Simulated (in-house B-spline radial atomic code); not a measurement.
Spin-orbit splittings of orbital energies (j = l + 1/2 less j = l - 1/2) and ratios of mean radii (lower j over upper j) along the 57-electron series, configuration [Kr] 4d10 4f11. Computed with a radial B-spline atomic code at the basis-set limit: Dirac-Hartree-Fock, average of the configuration, finite nuclei.

For ions that NIST doesn't list, the configuration is carried over from the isoelectronic series.

```json
{"ion": "Mt52+", "Z": "109", "splitting of 4f (eV)": "35.219", "radius ratio of 4f": "0.98197", "splitting of 3d (eV)": "400.75", "radius ratio of 3d": "0.94561", "splitting of 3p (eV)": "2271.87", "radius ratio of 3p": "0.82218"}
{"ion": "Ds53+", "Z": "110", "splitting of 4f (eV)": "?", "radius ratio of 4f": "?", "splitting of 3d (eV)": "?", "radius ratio of 3d": "?", "splitting of 3p (eV)": "?", "radius ratio of 3p": "?"}
{"ion": "Rg54+", "Z": "111", "splitting of 4f (eV)": "39.031", "radius ratio of 4f": "0.98129", "splitting of 3d (eV)": "436.18", "radius ratio of 3d": "0.94349", "splitting of 3p (eV)": "2526.76", "radius ratio of 3p": "0.81304"}
{"ion": "Cn55+", "Z": "112", "splitting of 4f (eV)": "41.046", "radius ratio of 4f": "0.98094", "splitting of 3d (eV)": "454.79", "radius ratio of 3d": "0.94241", "splitting of 3p (eV)": "2664.59", "radius ratio of 3p": "0.80829"}
{"ion": "Fl57+", "Z": "114", "splitting of 4f (eV)": "45.302", "radius ratio of 4f": "0.98024", "splitting of 3d (eV)": "493.82", "radius ratio of 3d": "0.94021", "splitting of 3p (eV)": "2963.26", "radius ratio of 3p": "0.79841"}
{"ion": "Mc58+", "Z": "115", "splitting of 4f (eV)": "47.546", "radius ratio of 4f": "0.97988", "splitting of 3d (eV)": "514.29", "radius ratio of 3d": "0.9391", "splitting of 3p (eV)": "3125.14", "radius ratio of 3p": "0.79326"}
{"ion": "Lv59+", "Z": "116", "splitting of 4f (eV)": "?", "radius ratio of 4f": "?", "splitting of 3d (eV)": "?", "radius ratio of 3d": "?", "splitting of 3p (eV)": "?", "radius ratio of 3p": "?"}
{"ion": "Ts60+", "Z": "117", "splitting of 4f (eV)": "52.275", "radius ratio of 4f": "0.97915", "splitting of 3d (eV)": "557.18", "radius ratio of 3d": "0.93684", "splitting of 3p (eV)": "3476.43", "radius ratio of 3p": "0.78253"}
{"ion": "Og61+", "Z": "118", "splitting of 4f (eV)": "54.764", "radius ratio of 4f": "0.97877", "splitting of 3d (eV)": "579.64", "radius ratio of 3d": "0.93569", "splitting of 3p (eV)": "3667.19", "radius ratio of 3p": "0.77693"}
```

Fill in the row of Ds53+.

splitting of 4f (eV): 37.09; radius ratio of 4f: 0.98163; splitting of 3d (eV): 418.18; radius ratio of 3d: 0.94455; splitting of 3p (eV): 2395.94; radius ratio of 3p: 0.81767.

Fill in the row of Lv59+.

splitting of 4f (eV): 49.87; radius ratio of 4f: 0.97951; splitting of 3d (eV): 535.4; radius ratio of 3d: 0.93798; splitting of 3p (eV): 3295.94; radius ratio of 3p: 0.78797.

With what power of Z does the column «splitting of 3p (eV)» change over this range?

A fit of the logarithm of its size against log Z from Z = 109 to 118 has slope 6.03. An unscreened hydrogenic electron would give 4 at low Z; screening makes the apparent power larger near the neutral end, and relativity raises it again at high Z.

Time and hardware: 9 timed runs behind this needed 0.54 to 1.3 s of wall time each (median 0.71 s), on one thread (processor not recorded).
